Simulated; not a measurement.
Reactions of C7H16S, SMILES `CCCCCCCS`.

Calculated with an electronic-structure code (gas phase, PBE0-D4/def2-TZVP geometries, no zero-point term in ΔE). CCSD(T)/CBS adds triple-zeta CCSD(T) − MP2 to the extrapolated MP2 energy (def2 sets, frozen cores). This one scheme is used for every species. DFT in def2-TZVPP. Each species was taken in one conformer, which may not be the lowest.

| reaction | ωB97M-V (kcal/mol) | MP2/CBS(def2) (kcal/mol) |
| --- | --- | --- |
| `CCCCCCCS` + HCl → `CCCCCCl` + `CCS` | 2.5 | 3.2 |
| `CCCCCCCS` + `BO` → `BOCCC` + `CCCCS` | 7.2 | 9.4 |
| `CCCCCCCS` + `CCCCS` → `CCCCSCCCC` + `CCCS` | -0.3 | -1.2 |
| `CCCCCCCS` + `CCC` → `CCCCCCCCC` + CH₃SH | 2.8 | 3.4 |
| `CCCCCCCS` + H₂O → `CCCCCO` + `CCS` | 9.5 | 13.4 |
| `CCCCCCCS` + `[NH2][AlH2]` → `[AlH2][NH]CS` + `CCCCCC` | 8.2 | 9.4 |
| `CCCCCCCS` + `OBCl` → `SCOBCl` + `CCCCCC` | 11.7 | 14.1 |
| `CCCCCCCS` + `BO` → `BOCCS` + `CCCCC` | 8.4 | 10.6 |
| `CCCCCCCS` + `C#CO` → `C#COCCS` + `CCCCC` | 6.4 | 7.7 |
| `CCCCCCCS` + `CCl` → `CCCCCCCCCl` + H₂S | -5.0 | -4.8 |

Question: Give the CCSD(T)/CBS values in the same order. (An estimate is asked.)

Answer: Computed: 3.1, 7.9, -0.3, 3.1, 11.6, 8.8, 12.8, 9.1, 6.9, -5.3 kcal/mol.

Largest T1 diagnostic: 0.014, for `BO`.

Wall times of runs on species here: CCSD(T)/def2-TZVPP single point (26 runs), 0.25 s to 18 min each. They ran on 2 to 5 threads of various AMD EPYC, Arm Neoverse and Intel Xeon processors (where recorded), plus one NVIDIA H100 GPU for 8 of the runs. Some shared hosts and GPUs; development build.
